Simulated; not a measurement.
Input (B3LYP/def2-TZVPD):

Input:
```yaml
crystal:
  periodic: [false, false, false]
  atoms:
    - {symbol: Zr, position_ang: [-0.00000000, -0.00000000, -0.28629840]}
    - {symbol: O, position_ang: [0.00000000, 0.00000000, 1.43149202]}
basis:
  gaussian:
    orbitals: def2-TZVPD
hamiltonian:
  xc: {name: B3LYP}
total_charge: -1
magnetization: {spin_polarized: true, initial_magnetization: 1}
```

Output:

```
WARN dft: RAYON_NUM_THREADS=1 ignored (pool sized by the plan → 1); use --threads N
Functional definition: B3LYP
integrals: 0.02 GiB planned
539 factors; their error is unknown
mean field: 0.24 GiB planned
mean field evaluation 1: about -3326.4641 eV, gradient 1.7e1 eV
mean field evaluation 2: about -3321.8497 eV, gradient 4.1e1 eV
mean field evaluation 4: about -3328.8541 eV, gradient 4.1e0 eV
mean field evaluation 8: about -3329.0259 eV, gradient 1.1e-1 eV
mean field evaluation 16: about -3329.0483 eV, gradient 8.1e-4 eV
mean field evaluation 32: about -3328.2741 eV, gradient 4.1e-2 eV
mean field -3329.04834872 eV, -122.3402703053 hartree, gradient 5.2e-6 eV, S^2 0.765613; 7 other end points of the search recorded, 0 dependent functions left out
reference -3329.04850382 eV, -122.3402760054 hartree; 11, 10 occupied and 69, 70 virtual orbitals, 539 factors
Total energy: -3329.04850382 eV, -122.3402760054 hartree
```
